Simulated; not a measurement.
Reaction (ligand exchange at a Ga–N bond): `[SiH3]C[NH][GaH2]` + `[SiH3][SeH]` → `[SiH3][Se][GaH2]` + `NC[SiH3]`

Program: an electronic-structure code. Geometries: PBE0-D4/def2-TZVP. ΔE: electronic, gas phase. CCSD(T)/CBS is the MP2 limit (def2-TZVPP, def2-QZVPP) plus CCSD(T) − MP2 in def2-TZVPP, frozen cores. Functionals use def2-TZVPP. For Ga, Se outer-core shells are correlated without core-valence functions, which leaves a few kJ/mol of doubt a bond. Scalar relativity is left out up to krypton. One conformer a species, not always the lowest.

`[SiH3]C[NH][GaH2]`:

Cartesian coordinates in Å:
```
Si 1.361 -1.243 0.411
C -0.279 -0.367 0.742
N -0.846 0.163 -0.484
Ga -1.107 1.908 -0.928
H 1.149 -2.285 -0.633
H 1.903 -1.899 1.635
H 2.355 -0.261 -0.100
H -0.096 0.455 1.441
H -0.974 -1.047 1.256
H -1.058 -0.553 -1.162
H -1.684 2.182 -2.351
H -0.725 2.948 0.172
```

`[SiH3][SeH]`:

Z-matrix (Å, degrees):
```
Si
Se 1 2.279
H 1 1.484 2 111.4
H 1 1.484 2 111.5 3 -122.1
H 1 1.483 2 104.9 3 119.0
H 2 1.469 1 93.0 3 60.4
```

`[SiH3][Se][GaH2]`:

Cartesian coordinates in Å:
```
Si 0.234 1.458 -0.085
Se -0.642 -0.136 -1.463
Ga -0.343 -1.902 0.019
H -0.546 1.560 1.174
H 0.162 2.747 -0.817
H 1.648 1.155 0.247
H -0.813 -3.302 -0.483
H 0.301 -1.580 1.407
```

`NC[SiH3]`:

Z-matrix (Å, degrees):
```
C
Si 1 1.883
N 1 1.458 2 110.1
H 1 1.102 2 109.4 3 -127.3
H 1 1.095 2 107.0 3 118.1
H 2 1.489 1 110.0 3 174.3
H 2 1.490 1 109.4 3 55.2
H 2 1.485 1 111.0 3 -64.6
H 3 1.012 1 111.3 2 178.1
H 3 1.012 1 110.9 2 -62.8
```

```tsv
level	ΔE (kJ/mol)	difference from CCSD(T)/CBS
LDA (SPW92)	-54.2	8.6
r2SCAN-D4	-63.9	-1.1
B97M-V	-60.5	2.3
ωB97M-V	-65.0	-2.2
r2SCAN	-64.3	-1.5
RPA@PBE/def2-TZVPP	-54.9	7.9
HF/def2-TZVPP	-75.4	-12.6
SCS-MP2/def2-TZVPP	-60.4	2.4
SCS-MP2/def2-QZVPP	-61.4	1.4
HF/CBS(def2)	-73.9	-11.1
CCSD(T)/CBS	-62.8	0
```

Largest T1 diagnostic among the species: 0.015.

From PBE to PBE0 (25 % exact exchange), in def2-TZVPP and without D4, ΔE moves by −6.6 kJ/mol. At CCSD(T), def2-SVP lies +13.1 kJ/mol from the extrapolated value and def2-TZVPP +2.8 kJ/mol. In def2-TZVPP, CCSD(T) changes the Hartree–Fock value by +15.4 kJ/mol (the triples alone add +1.6 kJ/mol) and MP2 changes it by +13.1 kJ/mol.

CCSD(T)/CBS has its own doubt, a few kJ/mol and more with outer-core shells, so smaller differences from it don't rank the levels.

Wall-clock times of runs on species here (6 to 12 atoms): PBE0-D4/def2-TZVPP single point (4 runs), 1.4 to 3.4 s each; r2SCAN-D4/def2-TZVPP single point (4 runs), 2 to 4.8 s each; B97M-V/def2-TZVPP single point (4 runs), 3.2 to 9 s each; MP2/def2-QZVPP single point (4 runs), 7.5 to 25 s each; PBE0-D4/def2-TZVP relaxation (4 runs), 6.5 to 85 s each; PBE0-D4/def2-TZVP vibrational analysis (4 runs), 33 s to 2.4 min each. They ran on 2 to 4 threads of Arm Neoverse V2 or Intel Xeon Platinum 8175M (where recorded). Some hosts were shared with other jobs. The program was a development build.
